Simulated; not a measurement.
Reactions of C$_{3}$H$_{5}$ClSi, SMILES `CC#C[SiH2]Cl`.

Gas-phase electronic energies from the program, PBE0-D4/def2-TZVP geometries. CCSD(T)/CBS is the MP2 limit (def2-TZVPP, def2-QZVPP) plus CCSD(T) − MP2 in def2-TZVPP, frozen cores. This one scheme is used for every species. Functionals use def2-TZVPP. Elements past krypton have def2 core potentials. For Ge, I outer-core shells are correlated without core-valence functions, which leaves a few kJ/mol of doubt a bond. Scalar relativity is left out up to krypton. Each species was taken in one conformer, which may not be the lowest. Close contacts that the SMILES don't draw, and that count in the energies: Cl···B 2.10 Å in `B[SiH2][SiH2][SiH2]Cl`.

```csv
reaction,CCSD/CBS(def2) (eV),r2SCAN-D4 (eV),PBE0-D4 (eV),ωB97X-V (eV),CCSD(T)/CBS(def2) (eV)
`CC#C[SiH2]Cl` + `B[SiH2][SiH3]` → `B[SiH2][SiH2][SiH2]Cl` + `C#CC`,0.30,0.16,0.01,0.21,0.20
`CC#C[SiH2]Cl` + `C=C(C)C(C)=O` → `CC#C[SiH2]C` + `C=C(C)C(=O)Cl`,1.12,0.91,0.96,1.02,1.05
`CC#C[SiH2]Cl` + `OC=S` → `CC#COC=S` + `[SiH3]Cl`,1.66,1.60,1.55,1.54,1.66
`CC#C[SiH2]Cl` + `CN[SiH2]F` → `CN([SiH2]F)[SiH2]Cl` + `C#CC`,-0.25,-0.18,-0.19,-0.24,-0.26
`CC#C[SiH2]Cl` + `[NH2][GeH2][Cl]` → `Cl[SiH2][NH][GeH2][Cl]` + `C#CC`,-0.30,-0.20,-0.22,-0.27,-0.29
`CC#C[SiH2]Cl` + `NBO` → `NBO[SiH2]Cl` + `C#CC`,-0.67,-0.59,-0.55,-0.65,-0.65
`CC#C[SiH2]Cl` + `FCI` → `FC(I)[SiH2]Cl` + `C#CC`,0.57,0.62,0.60,0.57,0.55
`CC#C[SiH2]Cl` + `F[SiH2]Cl` → `F[SiH](Cl)C#C[SiH2]Cl` + CH₄,-0.59,-0.58,-0.52,-0.53,-0.61
`CC#C[SiH2]Cl` + `SS` → `SS[SiH2]Cl` + `C#CC`,-0.20,-0.19,-0.23,-0.20,-0.22
`CC#C[SiH2]Cl` + H₂S → `CC#CS` + `[SiH3]Cl`,0.93,0.86,0.82,0.85,0.92
```

Largest T1 diagnostic: 0.018, for `OC=S`.

Wall times of runs on species here (3 to 14 atoms): PBE0-D4/def2-TZVPP single point (25 runs), 0.25 to 7 s each on 2 to 4 threads, plus one NVIDIA H100 GPU for 3 of the runs; PBE0-D4/def2-TZVP vibrational analysis (19 runs), 1.7 s to 4.8 min each on 2 to 4 threads, plus one NVIDIA H100 GPU for one of the runs. They ran on various AMD EPYC, Arm Neoverse and Intel Xeon processors (where recorded). Some hosts and some GPUs were shared with other jobs. The program was a development build.
